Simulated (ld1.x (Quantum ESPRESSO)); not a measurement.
**Scattering properties, TM potential for Th (Z = 90)**

* Element: Th
* Generator: ld1.x (Quantum ESPRESSO) 7.5
* Type: norm-conserving Troullier–Martins (Kleinman–Bylander form)
* Functional: PBE
* Relativity: fully relativistic
* Frozen core: [Xe] 4f14 5d10 6s2
* Valence charge: 10
* Reference configuration: 5f0 6p6 6d2 7s1.75 7p0 (charge +0.25)
* Partial waves: 6p (bound): rc 2.80 bohr; 6d (bound): rc 3.10 bohr; 5f (bound, empty): rc 1.15 bohr; 7s (bound): rc 3.20 bohr
* Local potential: the s channel
* Core correction: none

Open shells are filled in proportion to 2j + 1 (rel_dist='average').

The phase is arctan(r·u′/u) with u = r·R(r), unwrapped; energies in Ry, scanned from -4 to 5 Ry. A pole is an energy at which the radial function vanishes at the test radius. The pseudo phase is shifted by a multiple of π to meet the all-electron one at the reference energy, and phase errors are pseudo minus all-electron; the curves can meet again beyond the range given. Levels narrower than the energy grid can be missing from the lists of poles.

Q: For each channel, where are the poles, and over which energies does the pseudopotential scatter like the atom?

A:

```json
{"channel": "s", "radius (bohr)": "3.51", "reference energy (Ry)": "-0.41", "poles, all-electron": "-3.44, 1.19", "poles, pseudo": "0.91, 3.35", "unbroken range about the reference energy with phases within 0.05 rad": "-3.3 to 1.0", "phase error 1 Ry above the reference energy (rad)": "-0.031"}
{"channel": "p1/2", "radius (bohr)": "3.51", "reference energy (Ry)": "-2.24", "poles, all-electron": "-2.19, 2.03", "poles, pseudo": "-2.19, 3.44", "unbroken range about the reference energy with phases within 0.05 rad": "below -0.9", "phase error 1 Ry above the reference energy (rad)": "+0.025"}
{"channel": "p3/2", "radius (bohr)": "3.51", "reference energy (Ry)": "-1.67", "poles, all-electron": "-1.55, 2.66", "poles, pseudo": "-1.55, 3.89", "unbroken range about the reference energy with phases within 0.05 rad": "below -0.4", "phase error 1 Ry above the reference energy (rad)": "+0.031"}
{"channel": "d3/2", "radius (bohr)": "3.51", "reference energy (Ry)": "-0.35", "poles, all-electron": "0.19, 4.44", "poles, pseudo": "0.21", "unbroken range about the reference energy with phases within 0.05 rad": "below 1.0", "phase error 1 Ry above the reference energy (rad)": "+0.023"}
{"channel": "d5/2", "radius (bohr)": "3.51", "reference energy (Ry)": "-0.31", "poles, all-electron": "0.29, 4.62", "poles, pseudo": "0.32", "unbroken range about the reference energy with phases within 0.05 rad": "below 1.2", "phase error 1 Ry above the reference energy (rad)": "+0.020"}
{"channel": "f5/2", "radius (bohr)": "3.51", "reference energy (Ry)": "-0.40", "poles, all-electron": "-0.34, 2.67", "poles, pseudo": "-0.33, 4.60", "unbroken range about the reference energy with phases within 0.05 rad": "-0.4 to 0.1", "phase error 1 Ry above the reference energy (rad)": "+0.193"}
{"channel": "f7/2", "radius (bohr)": "3.51", "reference energy (Ry)": "-0.35", "poles, all-electron": "-0.28, 2.71", "poles, pseudo": "-0.27, 4.65", "unbroken range about the reference energy with phases within 0.05 rad": "-0.4 to 0.1", "phase error 1 Ry above the reference energy (rad)": "+0.204"}
```

Phases in the f7/2 channel:

| E (Ry) | all-electron | pseudo |
| --- | --- | --- |
| -4.00 | 1.432 | 1.433 |
| -3.76 | 1.427 | 1.429 |
| -3.52 | 1.423 | 1.424 |
| -3.28 | 1.418 | 1.419 |
| -3.04 | 1.412 | 1.414 |
| -2.80 | 1.406 | 1.408 |
| -2.56 | 1.399 | 1.401 |
| -2.32 | 1.391 | 1.394 |
| -2.08 | 1.381 | 1.385 |
| -1.84 | 1.370 | 1.375 |
| -1.60 | 1.356 | 1.362 |
| -1.36 | 1.338 | 1.346 |
| -1.12 | 1.313 | 1.324 |
| -0.88 | 1.275 | 1.290 |
| -0.64 | 1.188 | 1.212 |
| -0.40 | -0.094 | -0.043 |
| -0.16 | -1.732 | -1.708 |
| 0.08 | -1.852 | -1.806 |
| 0.32 | -1.950 | -1.867 |
| 0.56 | -2.089 | -1.933 |
| 0.80 | -2.359 | -2.019 |
| 1.04 | -2.995 | -2.151 |
| 1.28 | -3.851 | -2.382 |
| 1.52 | -4.275 | -2.818 |
| 1.76 | -4.462 | -3.466 |
| 2.00 | -4.563 | -3.967 |
| 2.24 | -4.628 | -4.235 |
| 2.48 | -4.676 | -4.383 |
| 2.72 | -4.714 | -4.473 |
| 2.96 | -4.747 | -4.534 |
| 3.20 | -4.780 | -4.578 |
| 3.44 | -4.814 | -4.611 |
| 3.68 | -4.854 | -4.638 |
| 3.92 | -4.905 | -4.660 |
| 4.16 | -4.982 | -4.679 |
| 4.40 | -5.118 | -4.696 |
| 4.64 | -5.438 | -4.712 |
| 4.88 | -6.334 | -4.726 |

The calculation behind this took 4 s on one thread (processor not recorded).
